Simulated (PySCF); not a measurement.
C2H8BFO, singlet, geometry from GFN2-xTB; PySCF with PBE/6-31G.

This input is right and runs as meant.

PySCF was given this input:
```python
from pyscf import gto, scf, dft

mol = gto.M(
    atom='''
B     0.25862852   -1.22361854    0.12732996
H     0.88491210   -1.16032452    1.13960326
H     0.75710863   -1.75004478   -0.81070362
F    -1.03960351   -1.59960129    0.32923157
C     1.31658430    1.00084539   -0.66923578
O     0.07387339    0.39004146   -0.38600212
C    -0.70587506    1.14439533    0.52757866
H     1.93171748    1.09050028    0.23179899
H     1.83048500    0.36905047   -1.39026442
H     1.14549861    1.99162340   -1.09841990
H    -0.94248777    2.11655536    0.08786362
H    -0.17889162    1.28355052    1.47658755
H    -1.62029602    0.58181745    0.70176010
''',
    basis='6-31g',
    verbose=4,
)

mf = dft.RKS(mol)
mf.xc = 'pbe'
mf.kernel()
```

It converges to -280.54553 Eh.

Edit:
```diff
 mf = dft.RKS(mol)
-mf.xc = 'pbe'
+mf.xc = ',pbe'
 mf.kernel()
```

### Question
What does the program do after this edit?

### Answer
A comma was put ahead of the name, which keeps the correlation part alone. The run ends without an error, but with the wrong result: -246.14405 Eh against -280.54553 Eh for the correct input (34.40 Eh). Signs: functional in use ,pbe in place of pbe.

Edit:
```diff
 mf = dft.RKS(mol)
-mf.xc = 'pbe'
+mf.xc = 'pbe,lyp'
 mf.kernel()
```

### Question
What does the program do after this edit?

### Answer
The correlation part of another functional was typed. The run ends without an error, but with the wrong result: -280.58651 Eh against -280.54553 Eh for the correct input (-25.71 kcal/mol). Signs: functional in use pbe,lyp in place of pbe.
